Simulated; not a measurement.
Results of a calculation; reference values are marked as such.
The rutherfordium ion Rf2+, 102 electrons, occupied as [Rn] 5f14 7s2 (the NIST ground configuration).

Level of theory: scalar-relativistic Kohn-Sham, r2SCAN, spin-polarised, spherical densities, finite nucleus; meta-GGA in the generalised Kohn-Sham scheme; Fermi nuclear charge, rms radius 5.95 fm (estimated from 0.836 A^(1/3) + 0.57 fm) (a radial shooting solver on a logarithmic mesh with Libxc functionals).

Energy parts (eV):
part                       energy
total                 -1046683.72
kinetic                1309231.53
electron-nucleus      -2719751.35
Hartree                 379945.06
exchange-correlation    -16108.97

Orbitals (lengths in bohr, moments of r in powers of bohr):
| orbital | occ. | eigenvalue (eV) | <r^2> |
|---|---|---|---|
| 1s | 2 | -157827.6 | 0.0001811 |
| 2s | 2 | -31071.20 | 0.002659 |
| 2p | 6 | -24483.23 | 0.002577 |
| 3s | 2 | -8174.025 | 0.01712 |
| 3p | 6 | -6389.245 | 0.01948 |
| 3d | 10 | -5125.844 | 0.01647 |
| 4s | 2 | -2250.664 | 0.07708 |
| 4p | 6 | -1669.644 | 0.09362 |
| 4d | 10 | -1185.726 | 0.1011 |
| 4f | 14 | -709.9504 | 0.09410 |
| 5s | 2 | -548.4128 | 0.3106 |
| 5p | 6 | -361.1615 | 0.4051 |
| 5d | 10 | -191.8251 | 0.5384 |
| 6s | 2 | -97.7225 | 1.456 |
| 6p | 6 | -52.9413 | 2.329 |
| 5f | 14 | -36.8540 | 1.045 |
| 7s | 2 | -20.3640 | 9.021 |
| 6d | 0 | -18.0852 | 5.694 |
| 7p | 0 | -12.2942 | 14.27 |

The highest occupied level is 7s at -20.364 eV. Summed over all electrons, <r^2> = 61.38 bohr^2, which gives a Langevin (diamagnetic) susceptibility term of -48.6 x 10^-6 cm^3/mol. The density falls to 0.001 e/bohr^3 at r = 4.27 bohr.

The run behind this took 0.28 s of wall time on one thread (processor not recorded).
